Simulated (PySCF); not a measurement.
# NMR parameters of cis-Zr(NHMe2)2F4

cis-Zr(NHMe2)2F4, C4H14F4N2Zr, point group C2.

Geometry:
| atom | x (Å) | y (Å) | z (Å) |
| --- | --- | --- | --- |
| Zr1 | -0.663 | 0.014 | -0.649 |
| N2 | -1.156 | 0.006 | 1.779 |
| C3 | -1.884 | -1.202 | 2.167 |
| C4 | -1.871 | 1.221 | 2.173 |
| H5 | -0.253 | 0.001 | 2.256 |
| H6 | -1.298 | -2.089 | 1.894 |
| H7 | -2.830 | -1.233 | 1.608 |
| H8 | -2.111 | -1.220 | 3.247 |
| H9 | -2.100 | 1.234 | 3.253 |
| H10 | -1.272 | 2.101 | 1.909 |
| H11 | -2.813 | 1.268 | 1.610 |
| F12 | -0.645 | 0.031 | -2.584 |
| N13 | 1.757 | -0.027 | -1.180 |
| C14 | 2.172 | 1.193 | -1.873 |
| C15 | 2.103 | -1.228 | -1.941 |
| H16 | 2.247 | -0.067 | -0.286 |
| H17 | 1.931 | 2.067 | -1.257 |
| H18 | 1.606 | 1.269 | -2.812 |
| H19 | 3.251 | 1.186 | -2.111 |
| H20 | 3.178 | -1.262 | -2.194 |
| H21 | 1.829 | -2.120 | -1.365 |
| H22 | 1.521 | -1.230 | -2.873 |
| F23 | -2.598 | 0.047 | -0.603 |
| F24 | -0.080 | 1.784 | -0.086 |
| F25 | -0.130 | -1.780 | -0.111 |

GIAO calculations in PySCF 2.14.0 with density-fitted response routines on the PBE0-D3(BJ)/def2-SVP structure: isolated species, scalar relativity only through the core potential, equivalent atoms averaged; basis pcSseg-1 (def2-TZVP on Zr).

Problem. Give the isotropic shieldings (ppm) with KT2, PBE0.

Solution. 
| atoms | environment | KT2 | PBE0 |
| --- | --- | --- | --- |
| F12/F23 | fluorine bonded to Zr | 12.6 | 53.6 |
| F24/F25 | fluorine bonded to Zr | 14.8 | 59.0 |
| N2/N13 | nitrogen bonded to 2 C, Zr, H | 201.9 | 210.2 |
| C3/C4/C14/C15 | carbon bonded to N, 3 H | 142.3 | 145.0 |
| H6/H7/H8/H9/H10/H11/H17/H18/H19/H20/H21/H22 | hydrogen on a carbon bonded to N | 28.51 | 28.64 |
| H5/H16 | hydrogen on a nitrogen bonded to 2 C, Zr | 30.63 | 30.82 |
| HOMO–LUMO gap (eV) | – | 5.61 | 8.08 |

Problem. And the chemical shifts, against references computed in the same way?

Solution. 
| atoms | nucleus, reference | KT2 | PBE0 |
| --- | --- | --- | --- |
| F12/F23 | 19F, CFCl3 | 126.0 | 123.6 |
| F24/F25 | 19F, CFCl3 | 123.7 | 118.2 |
| N2/N13 | 15N, NH3 | 62.4 | 55.5 |
| C3/C4/C14/C15 | 13C, TMS | 40.9 | 39.4 |
| H6/H7/H8/H9/H10/H11/H17/H18/H19/H20/H21/H22 | 1H, TMS | 2.67 | 2.62 |
| H5/H16 | 1H, TMS | 0.55 | 0.45 |

Problem. Which part of the shielding of F12/F23 depends on the functional?

Solution. Diamagnetic: KT2 479, PBE0 478 ppm; paramagnetic: KT2 -467, PBE0 -425 ppm. The diamagnetic part, set mainly by inner electrons, hardly moves; the paramagnetic part goes with low-lying magnetically allowed excitations and carries the spread.

Zr is described by an effective core potential, so it has no shielding of its own here; spin–orbit effects on the atoms bonded to it, which can be large, are absent, and the values of these neighbours are rough. Unscaled 19F shifts against computed CFCl3 carry errors that often reach 10 to 50 ppm. Experimental scales use liquid or dissolved standards, which lie at an offset from isolated NH3 (liquid NH3: subtract about 20 ppm).

Wall time of the runs with 25 atoms in the input: KT2/pcSseg-1 Zr:def2-TZVP NMR shielding, 2.5 min; PBE0/pcSseg-1 Zr:def2-TZVP NMR shielding, 3 min. They ran on 2 threads of AMD EPYC. This isn't a like-for-like benchmark. The hosts were shared, so the times are rough.
